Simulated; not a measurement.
Reactions of `[OH][GeH]([F])[S][SiH3]`.

Program: an electronic-structure code. Geometries: PBE0-D4/def2-TZVP. ΔE: electronic, gas phase. CBS: MP2 limit from def2 TZ/QZ plus the TZ coupled-cluster correction, frozen cores. This one scheme is used for every species. For Ge outer-core shells are correlated without core-valence functions, which leaves a few kJ/mol of doubt a bond. Scalar relativity is left out up to krypton. Each species was taken in one conformer, which may not be the lowest. Close contacts that the SMILES don't draw, and that count in the energies: O···B 1.68 Å in `BCO`.

Problem. Order these by ΔE at CCSD(T)/CBS, lowest first. (An estimate is asked.)
A. `[OH][GeH]([F])[S][SiH3]` → `[OH][Ge][F]` + `[SiH3]S`
B. `[OH][GeH]([F])[S][SiH3]` + CH₃OH → `C[O][GeH]([OH])[F]` + `[SiH3]S`
C. `[OH][GeH]([F])[S][SiH3]` → `[OH][GeH]([F])[SH]` + `[SiH2]`
D. `[OH][GeH]([F])[S][SiH3]` + `BCO` → `BCO[SiH3]` + `[OH][GeH]([F])[SH]`

Solution. D (-0.23 eV), B (+0.12 eV), A (+0.92 eV), C (+3.10 eV).

Largest T1 diagnostic: 0.015, for `[OH][Ge][F]`.

Wall times of runs on species here: PBE0-D4/def2-TZVP vibrational analysis (7 runs), 0.9 s to 2.4 min each. They ran on 2 threads of various Arm Neoverse and Intel Xeon processors (where recorded). Some shared hosts; development build.
